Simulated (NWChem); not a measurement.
System: C2H10Al2O4; SMILES of its parts [CH3][Al]([OH])[OH].[CH3][Al]([OH])[OH]

Here is an NWChem input.

```
start job
memory heap 200 mb stack 900 mb global 1100 mb
geometry units angstroms noautosym nocenter noautoz
  Al     1.275711    -0.035739    -0.069410
  Al    -1.275711     0.035739    -0.069410
  C      0.041094     1.667800    -0.124007
  H      0.915960     2.075415     0.417827
  H     -0.785930     2.135480     0.443212
  H      0.026731     2.079226    -1.143462
  O      2.109770     0.135832     1.424085
  H      2.818577    -0.440548     1.712468
  O      2.119801    -0.217343    -1.552927
  H      2.955197     0.217703    -1.728876
  C     -0.041094    -1.667800    -0.124007
  H     -0.915960    -2.075415     0.417827
  H      0.785930    -2.135480     0.443212
  H     -0.026731    -2.079226    -1.143462
  O     -2.109770    -0.135832     1.424085
  H     -2.818577     0.440548     1.712468
  O     -2.119801     0.217343    -1.552927
  H     -2.955197    -0.217703    -1.728876
end
basis spherical
  * library 6-31g*
end
dft
  xc hfexch
  iterations 150
  mulliken
end
task dft energy
esp
  recalculate
  probe 0.07
  range 0.3
  factor 1.0
  spacing 0.02
end
task esp
```

Output (shortened):

```
             Northwest Computational Chemistry Package (NWChem) 7.3.0
             --------------------------------------------------------

                             Geometry "geometry" -> ""
                             -------------------------

 Output coordinates in angstroms (scale by  1.889725989 to convert to a.u.)

  No.       Tag          Charge          X              Y              Z
 ---- ---------------- ---------- -------------- -------------- --------------
    1 Al                  13.0000     1.27571100    -0.03573900    -0.06941000
    2 Al                  13.0000    -1.27571100     0.03573900    -0.06941000
    3 C                    6.0000     0.04109400     1.66780000    -0.12400700
    4 H                    1.0000     0.91596000     2.07541500     0.41782700
    5 H                    1.0000    -0.78593000     2.13548000     0.44321200
    6 H                    1.0000     0.02673100     2.07922600    -1.14346200
    7 O                    8.0000     2.10977000     0.13583200     1.42408500
    8 H                    1.0000     2.81857700    -0.44054800     1.71246800
    9 O                    8.0000     2.11980100    -0.21734300    -1.55292700
   10 H                    1.0000     2.95519700     0.21770300    -1.72887600
   11 C                    6.0000    -0.04109400    -1.66780000    -0.12400700
   12 H                    1.0000    -0.91596000    -2.07541500     0.41782700
   13 H                    1.0000     0.78593000    -2.13548000     0.44321200
   14 H                    1.0000    -0.02673100    -2.07922600    -1.14346200
   15 O                    8.0000    -2.10977000    -0.13583200     1.42408500
   16 H                    1.0000    -2.81857700     0.44054800     1.71246800
   17 O                    8.0000    -2.11980100     0.21734300    -1.55292700
   18 H                    1.0000    -2.95519700    -0.21770300    -1.72887600

 Effective nuclear repulsion energy (a.u.)     568.9409990687

  xc_inp: hfexch multiplicative factor not found.

                                 NWChem DFT Module
                                 -----------------

 Summary of "ao basis" -> "ao basis" (spherical)
 ------------------------------------------------------------------------------
       Tag                 Description            Shells   Functions and Types
 ---------------- ------------------------------  ------  ---------------------
 Al                          6-31g*                  8       18   4s3p1d
 C                           6-31g*                  6       14   3s2p1d
 H                           6-31g*                  2        2   2s
 O                           6-31g*                  6       14   3s2p1d

            General Information
            -------------------
          SCF calculation type: DFT
          Wavefunction type:  closed shell.
          No. of atoms     :    18
          No. of electrons :    80
           Alpha electrons :    40
            Beta electrons :    40
          Charge           :     0
          Spin multiplicity:     1
          Use of symmetry is: off; symmetry adaption is: off
          Maximum number of iterations: 150
          AO basis - number of functions:   140
                     number of shells:    72
          Convergence on energy requested:  1.00D-06
          Convergence on density requested:  1.00D-05
          Convergence on gradient requested:  5.00D-04

              XC Information
              --------------
                     Hartree-Fock (Exact) Exchange  1.000

      Superposition of Atomic Density Guess
      -------------------------------------

 Sum of atomic energies:        -863.03754402

      Non-variational initial energy
      ------------------------------

 Total energy =    -866.249340
 1-e energy   =   -2323.847482
 2-e energy   =     888.657142
 HOMO         =      -0.339998
 LUMO         =      -0.005362

     ---------------------------------------------
      Total Density - Mulliken Population Analysis
     ---------------------------------------------

    Atom       Charge   Shell Charges
 -----------   ------   -------------------------------------------------------
    1 Al  13    11.74   2.00  2.00  5.97  0.59  0.73  0.03  0.18  0.25
    2 Al  13    11.74   2.00  2.00  5.97  0.59  0.73  0.03  0.18  0.25
    3 C    6     7.04   2.00  0.71  2.08  0.73  1.51  0.02
    4 H    1     0.68   0.43  0.25
    5 H    1     0.68   0.43  0.25
    6 H    1     0.70   0.44  0.25
    7 O    8     9.14   2.00  0.94  3.20  0.92  2.08  0.01
    8 H    1     0.44   0.35  0.08
    9 O    8     9.14   2.00  0.94  3.20  0.92  2.08  0.01
   10 H    1     0.44   0.35  0.08
   11 C    6     7.04   2.00  0.71  2.08  0.73  1.51  0.02
   12 H    1     0.68   0.43  0.25
   13 H    1     0.68   0.43  0.25
   14 H    1     0.70   0.44  0.25
   15 O    8     9.14   2.00  0.94  3.20  0.92  2.08  0.01
   16 H    1     0.44   0.35  0.08
   17 O    8     9.14   2.00  0.94  3.20  0.92  2.08  0.01
   18 H    1     0.44   0.35  0.08

   convergence    iter        energy       DeltaE   RMS-Dens  Diis-err
 ---------------- ----- ----------------- --------- --------- ---------
 d= 0,ls=0.0,diis     1   -864.7870843028 -1.43D+03  1.11D-02  2.08D+00
 d= 0,ls=0.0,diis     2   -864.9529067051 -1.66D-01  4.04D-03  7.68D-01
 d= 0,ls=0.0,diis     3   -865.0237021712 -7.08D-02  7.88D-04  8.88D-03
 d= 0,ls=0.0,diis     4   -865.0254061126 -1.70D-03  1.39D-04  2.45D-04
 d= 0,ls=0.0,diis     5   -865.0254629844 -5.69D-05  4.09D-05  2.00D-05
  Resetting Diis
 d= 0,ls=0.0,diis     6   -865.0254672938 -4.31D-06  1.31D-05  1.68D-06
 d= 0,ls=0.0,diis     7   -865.0254677225 -4.29D-07  3.22D-06  1.70D-07

         Total DFT energy =     -865.025467722506
      One electron energy =    -2332.992341189149
           Coulomb energy =      982.609230866125
    Exchange-Corr. energy =      -83.583356468215
 Nuclear repulsion energy =      568.940999068734

 Numeric. integr. density =        0.000000000000

                       DFT Final Molecular Orbital Analysis
                       ------------------------------------

 Vector   38  Occ=2.000000D+00  E=-4.679202D-01
              MO Center=  1.5D-11, -4.4D-13,  1.0D-01, r^2= 7.2D+00
   Bfn.  Coefficient  Atom+Function         Bfn.  Coefficient  Atom+Function
  ----- ------------  ---------------      ----- ------------  ---------------
    61      0.257711   7 O  pz              113     -0.257711  15 O  pz
    77      0.253102   9 O  pz              129     -0.253102  17 O  pz
    65      0.202338   7 O  pz              117     -0.202338  15 O  pz
    81      0.196320   9 O  pz              133     -0.196320  17 O  pz
    59     -0.190942   7 O  px              111     -0.190942  15 O  px

 Vector   39  Occ=2.000000D+00  E=-4.667968D-01
              MO Center= -1.5D-11, -1.1D-13,  1.8D-01, r^2= 7.1D+00
   Bfn.  Coefficient  Atom+Function         Bfn.  Coefficient  Atom+Function
  ----- ------------  ---------------      ----- ------------  ---------------
    77     -0.226496   9 O  pz              129     -0.226496  17 O  pz
    61     -0.216859   7 O  pz              113     -0.216859  15 O  pz
    59      0.212382   7 O  px              111     -0.212382  15 O  px
    81     -0.175306   9 O  pz              133     -0.175306  17 O  pz
    65     -0.173364   7 O  pz              117     -0.173364  15 O  pz

 Vector   40  Occ=2.000000D+00  E=-4.153331D-01
              MO Center= -8.9D-14, -4.3D-14, -1.4D-01, r^2= 3.7D+00
   Bfn.  Coefficient  Atom+Function         Bfn.  Coefficient  Atom+Function
  ----- ------------  ---------------      ----- ------------  ---------------
    40      0.335586   3 C  py               92      0.335586  11 C  py
    44      0.274855   3 C  py               96      0.274855  11 C  py
    42     -0.157785   3 C  s                94      0.157785  11 C  s
     8     -0.147642   1 Al py               26     -0.147642   2 Al py
    76      0.092740   9 O  py              128      0.092740  17 O  py

 Vector   41  Occ=0.000000D+00  E= 1.307033D-01
              MO Center= -8.0D-12,  2.7D-13, -5.9D-03, r^2= 1.2D+01
   Bfn.  Coefficient  Atom+Function         Bfn.  Coefficient  Atom+Function
  ----- ------------  ---------------      ----- ------------  ---------------
    10      0.874359   1 Al s                28      0.874359   2 Al s
    11      0.535723   1 Al px               29     -0.535723   2 Al px
    42     -0.504191   3 C  s                94     -0.504191  11 C  s
    62     -0.311293   7 O  s               114     -0.311293  15 O  s
    78     -0.300288   9 O  s               130     -0.300288  17 O  s

 Vector   42  Occ=0.000000D+00  E= 1.428673D-01
              MO Center=  6.9D-12, -7.7D-13, -8.9D-02, r^2= 1.4D+01
   Bfn.  Coefficient  Atom+Function         Bfn.  Coefficient  Atom+Function
  ----- ------------  ---------------      ----- ------------  ---------------
    11      1.657915   1 Al px               29      1.657915   2 Al px
    10     -1.121606   1 Al s                28      1.121606   2 Al s
    78     -0.263960   9 O  s               130      0.263960  17 O  s
    62     -0.236303   7 O  s               114      0.236303  15 O  s
    63     -0.147369   7 O  px              115     -0.147369  15 O  px

 Vector   43  Occ=0.000000D+00  E= 1.679944D-01
              MO Center=  7.4D-12, -4.2D-13, -3.2D-02, r^2= 1.0D+01
   Bfn.  Coefficient  Atom+Function         Bfn.  Coefficient  Atom+Function
  ----- ------------  ---------------      ----- ------------  ---------------
    12      0.920788   1 Al py               30      0.920788   2 Al py
    42     -0.626309   3 C  s                94      0.626309  11 C  s
    13     -0.383874   1 Al pz               31      0.383874   2 Al pz
    52     -0.190148   4 H  s               104      0.190148  12 H  s
    80     -0.175388   9 O  py              132     -0.175388  17 O  py

     ---------------------------------------------
      Total Density - Mulliken Population Analysis
     ---------------------------------------------

    Atom       Charge   Shell Charges
 -----------   ------   -------------------------------------------------------
    1 Al  13    11.79   2.00  2.00  5.98  0.48  0.90 -0.12  0.21  0.35
    2 Al  13    11.79   2.00  2.00  5.98  0.48  0.90 -0.12  0.21  0.35
    3 C    6     7.01   2.00  0.63  2.08  0.80  1.48  0.03
    4 H    1     0.74   0.50  0.24
    5 H    1     0.77   0.50  0.27
    6 H    1     0.74   0.50  0.24
    7 O    8     8.94   2.00  0.87  2.90  0.99  2.17  0.02
    8 H    1     0.54   0.46  0.08
    9 O    8     8.94   2.00  0.87  2.90  0.99  2.16  0.02
   10 H    1     0.53   0.46  0.08
   11 C    6     7.01   2.00  0.63  2.08  0.80  1.48  0.03
   12 H    1     0.74   0.50  0.24
   13 H    1     0.77   0.50  0.27
   14 H    1     0.74   0.50  0.24
   15 O    8     8.94   2.00  0.87  2.90  0.99  2.17  0.02
   16 H    1     0.54   0.46  0.08
   17 O    8     8.94   2.00  0.87  2.90  0.99  2.16  0.02
   18 H    1     0.53   0.46  0.08

     -------------------------------------------
      Total Density - Lowdin Population Analysis
     -------------------------------------------

    Atom       Charge   Shell Charges
 -----------   ------   -------------------------------------------------------
    1 Al  13    12.49   2.00  1.96  5.90  0.36  1.03  0.16  0.44  0.64
    2 Al  13    12.49   2.00  1.96  5.90  0.36  1.03  0.16  0.44  0.64
    3 C    6     6.60   1.99  0.56  1.90  0.47  1.64  0.04
    4 H    1     0.79   0.47  0.33
    5 H    1     0.80   0.47  0.33
    6 H    1     0.81   0.47  0.34
    7 O    8     8.60   1.99  0.84  2.78  0.71  2.25  0.02
    8 H    1     0.66   0.44  0.22
    9 O    8     8.59   1.99  0.84  2.78  0.71  2.25  0.02
   10 H    1     0.66   0.44  0.22
   11 C    6     6.60   1.99  0.56  1.90  0.47  1.64  0.04
   12 H    1     0.79   0.47  0.33
   13 H    1     0.80   0.47  0.33
   14 H    1     0.81   0.47  0.34
   15 O    8     8.60   1.99  0.84  2.78  0.71  2.25  0.02
   16 H    1     0.66   0.44  0.22
   17 O    8     8.59   1.99  0.84  2.78  0.71  2.25  0.02
   18 H    1     0.66   0.44  0.22

     Multipole analysis of the density
     ---------------------------------

     L   x y z        total         alpha         beta         nuclear
     -   - - -        -----         -----         ----         -------
     0   0 0 0     -0.000000    -40.000000    -40.000000     80.000000

     1   1 0 0      0.000000     -0.000000     -0.000000      0.000000
     1   0 1 0     -0.000000     -0.000000     -0.000000      0.000000
     1   0 0 1      0.227659      5.737539      5.737539    -11.247419

     2   2 0 0    -35.356464   -413.563808   -413.563808    791.771153
     2   1 1 0     -0.909636      6.311656      6.311656    -13.532948
     2   1 0 1      0.000000      0.000000      0.000000     -0.000000
     2   0 2 0    -41.210993   -130.107657   -130.107657    219.004320
     2   0 1 1      0.000000      0.000000      0.000000      0.000000
     2   0 0 2    -52.700456   -180.876539   -180.876539    309.052622

                     NWChem Electrostatic Potential Fit Module
                     -----------------------------------------

 Atom parameters

 Number of atoms is                                   18
 Number of basis functions is                        140

 Grid parameters

 Maximum number of grid points is                  60837
 Number of grid points is                          60836
 Grid range                                     0.300000 nm
 Grid spacing                                   0.020000 nm
 Probe radius                                   0.070000 nm
 Atom radius factor                             1.000000

 Atomic radii

    1    0.100000
    6    0.147000
    8    0.136000
   13    0.195000
 FASTESP  F
  using M.O. file = ./job.movecs

    Atom              Coordinates                           Charge

                                                  ESP

    1 Al    0.127571   -0.003574   -0.006941    1.227515
    2 Al   -0.127571    0.003574   -0.006941    1.225455
    3 C     0.004109    0.166780   -0.012401   -0.701256
    4 H     0.091596    0.207542    0.041783    0.193577
    5 H    -0.078593    0.213548    0.044321    0.163151
    6 H     0.002673    0.207923   -0.114346    0.165285
    7 O     0.210977    0.013583    0.142409   -0.987105
    8 H     0.281858   -0.044055    0.171247    0.452593
    9 O     0.211980   -0.021734   -0.155293   -0.955886
   10 H     0.295520    0.021770   -0.172888    0.439692
   11 C    -0.004109   -0.166780   -0.012401   -0.669241
   12 H    -0.091596   -0.207542    0.041783    0.185076
   13 H     0.078593   -0.213548    0.044321    0.155254
   14 H    -0.002673   -0.207923   -0.114346    0.155788
   15 O    -0.210977   -0.013583    0.142409   -0.986460
   16 H    -0.281858    0.044055    0.171247    0.452918
   17 O    -0.211980    0.021734   -0.155293   -0.957874
   18 H    -0.295520   -0.021770   -0.172888    0.441519
                                            ------------
                                                0.000000

 Dipole moment                                  0.227615

 Quadrupole moment Qxx                         21.580313
                   Qyy                          8.115244
                   Qzz                        -29.695557

 RMS deviation kJ/mol                           0.042074

 RRMS %                                        17.626899
```

Level: Hartree-Fock/6-31G* (spherical d). All runs use the structure optimised with PBE0/def2-SVP. No frequency run checked for a minimum.
